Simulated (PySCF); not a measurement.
Molfile (atoms numbered from 1):
```
C2H10O2Si2
     RDKit          3D

 16 15  0  0  0  0  0  0  0  0999 V2000
   -1.7309    1.1062    0.3919 C   0  0  0  0  0  0  0  0  0  0  0  0
   -1.6702   -0.7667    0.0855 Si  0  0  0  0  0  4  0  0  0  0  0  0
   -0.1646   -1.3762   -0.1335 O   0  0  0  0  0  0  0  0  0  0  0  0
    0.8764   -1.3673    0.7626 C   0  0  0  0  0  0  0  0  0  0  0  0
    1.3641   -0.1039    1.0077 O   0  0  0  0  0  0  0  0  0  0  0  0
    2.0627    0.8970   -0.0730 Si  0  0  0  0  0  4  0  0  0  0  0  0
   -2.7516    1.4520    0.5284 H   0  0  0  0  0  0  0  0  0  0  0  0
   -1.1662    1.3820    1.2797 H   0  0  0  0  0  0  0  0  0  0  0  0
   -1.3080    1.6591   -0.4434 H   0  0  0  0  0  0  0  0  0  0  0  0
   -2.2190   -1.1667   -1.2041 H   0  0  0  0  0  0  0  0  0  0  0  0
   -2.2970   -1.4478    1.2281 H   0  0  0  0  0  0  0  0  0  0  0  0
    1.6688   -2.0081    0.3464 H   0  0  0  0  0  0  0  0  0  0  0  0
    0.5550   -1.7825    1.7298 H   0  0  0  0  0  0  0  0  0  0  0  0
    2.2643    2.0368    0.8080 H   0  0  0  0  0  0  0  0  0  0  0  0
    3.3062    0.3016   -0.5720 H   0  0  0  0  0  0  0  0  0  0  0  0
    1.2023    1.1934   -1.2185 H   0  0  0  0  0  0  0  0  0  0  0  0
  1  2  1  0
  2  3  1  0
  3  4  1  0
  4  5  1  0
  5  6  1  0
  1  7  1  0
  1  8  1  0
  1  9  1  0
  2 10  1  0
  2 11  1  0
  4 12  1  0
  4 13  1  0
  6 14  1  0
  6 15  1  0
  6 16  1  0
M  END
```

How the numbers were obtained: NMR shieldings at PBE0/pcSseg-1/GIAO, GFN2-xTB structure, in PySCF (fast rotation and ring inversion assumed for equivalent nuclei, non-relativistic, gas phase, one computed conformer).

δ = σ(ref) − σ, references computed at the same level: ¹³C (186.93 ppm), ¹H (31.72 ppm), ²⁹Si (349.16 ppm) against TMS; ¹⁷O (336.08 ppm) against H2O.

```csv
atoms,nucleus,count,Hirshfeld charge,δ (ppm)
C4,¹³C,1,0.08,?
C1,¹³C,1,-0.22,0.5
O5,¹⁷O,1,-0.22,63.7
H12/H13,¹H,2,0.04,5.27
Si6,²⁹Si,1,0.38,-39.8
H7/H8/H9,¹H,3,0.04,?
Si2,²⁹Si,1,0.40,-13.2
H10/H11,¹H,2,-0.09,5.06
H14/H15/H16,¹H,3,-0.08,?
O3,¹⁷O,1,-0.23,75.8
```

Complete the table.

Answers


- C4: 89.9 ppm, sp3 carbon bearing two oxygens; 2 electronegative neighbours deshield it
- H14/H15/H16: 4.87 ppm, hydrogen on a silicon bonded to O
- H7/H8/H9: 0.43 ppm, hydrogen on a methyl carbon bonded to Si; an electropositive neighbour shields it, as in TMS itself

Shifts are as computed. Against solution values, carbons near 30 ppm lie about +3 ppm off and those near 130 ppm about +5 ppm. Of 1211 compounds with measured shifts, 218 miss one by over three times the rms of a fit or turn the order of signals round; such compounds aren't used in these exercises. Experimental scales use liquid or dissolved standards, which lie at an offset from isolated H2O (liquid H2O: subtract about 36 ppm).

Cost: the PBE0/pcSseg-1 NMR shielding run behind this (16 atoms in its input) took 24 s on one thread of Arm Neoverse V1, with a peak memory of 0.75 GiB. The host was shared, so the time is rough.
